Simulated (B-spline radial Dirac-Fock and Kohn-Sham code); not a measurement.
# Compton profile of Fr³³⁺

System: the Fr³³⁺ ion in the configuration [Kr] 4d10 4f8.

Input file task.json (cfg lists n, l and occupation; rrms is the nuclear radius in fm):

```json
{"items": [{
  "Z": 87,
  "q": 33,
  "cfg": [[1, 0, 2], [2, 0, 2], [2, 1, 6], [3, 0, 2], [3, 1, 6], [3, 2, 10], [4, 0, 2], [4, 1, 6], [4, 2, 10], [4, 3, 8]],
  "A": 223,
  "rrms": 5.6951,
  "do": ["scatter"],
  "s": [0.0, 0.05, 0.1, 0.15, 0.2, 0.25, 0.3, 0.35, 0.4, 0.45, 0.5, 0.6, 0.7, 0.8, 0.9, 1.0, 1.1, 1.2, 1.4, 1.6, 1.8, 2.0, 2.5, 3.0, 3.5, 4.0, 5.0, 6.0],
  "pz": [0, 0.1, 0.2, 0.3, 0.4, 0.5, 0.6, 0.8, 1.0, 1.2, 1.4, 1.6, 1.8, 2.0, 2.5, 3.0, 4.0, 5.0, 7.0, 10.0, 15.0, 20.0, 30.0, 40.0, 60.0, 100.0],
  "hv_scatter": [1000, 2000, 5000, 10000, 20000, 30000, 50000, 200000]
}]}
```

Run with: `python xray_run.py task.json out`

Calculated with a B-spline atomic structure program, using the impulse approximation on Dirac-Fock orbitals of the configuration average with a finite nucleus. pz is in atomic units of momentum; subshell profiles are per electron, for a selection of subshells; open shells are spread over both j values by their weights.

```tsv
pz	J total	J 4p1/2	J 4d3/2	J 4f5/2	J 4f7/2
0	2.496	0.0759	0.0601	0.0466	0.0470
0.5	2.490	0.0759	0.0601	0.0466	0.0470
0.6	2.488	0.0759	0.0601	0.0466	0.0470
0.8	2.482	0.0759	0.0601	0.0466	0.0470
1	2.474	0.0758	0.0601	0.0466	0.0470
1.2	2.464	0.0757	0.0601	0.0466	0.0470
1.4	2.452	0.0755	0.0601	0.0466	0.0470
1.6	2.439	0.0752	0.0601	0.0466	0.0470
1.8	2.423	0.0748	0.0600	0.0466	0.0470
2	2.406	0.0742	0.0600	0.0466	0.0470
2.5	2.353	0.0721	0.0597	0.0465	0.0470
3	2.287	0.0687	0.0592	0.0465	0.0470
4	2.116	0.0585	0.0566	0.0461	0.0465
5	1.904	0.0451	0.0511	0.0449	0.0453
7	1.437	0.0202	0.0335	0.0385	0.0386
10	0.8976	0.00638	0.0108	0.0232	0.0229
15	0.4711	0.00506	0.00268	0.00656	0.00634
20	0.2749	0.00206	0.00245	0.00163	0.00154
30	0.1104	0.000344	0.000870	0.000117	0.000106
40	0.05248	0.000311	0.000218	1.21e-05	1.05e-05
60	0.01706	0.000120	1.69e-05	< 1e-6	< 1e-6
100	0.003873	1.36e-05	< 1e-6	< 1e-6	< 1e-6
```

J(0) = 2.496. The 4d5/2 subshell gives the largest part, 15 %.

Mean momentum ⟨p⟩ by subshell (a.u.): 1s1/2 100, 2s1/2 35.7, 2p1/2 46.6, 2p3/2 38.7, 3s1/2 17.9, 3p1/2 21.3, 3p3/2 19.0, 3d3/2 22.8, 3d5/2 22.1, 4s1/2 9.90, 4p1/2 11.1, 4p3/2 10.3, 4d3/2 11.6, 4d5/2 11.3, 4f5/2 12.5, 4f7/2 12.3.
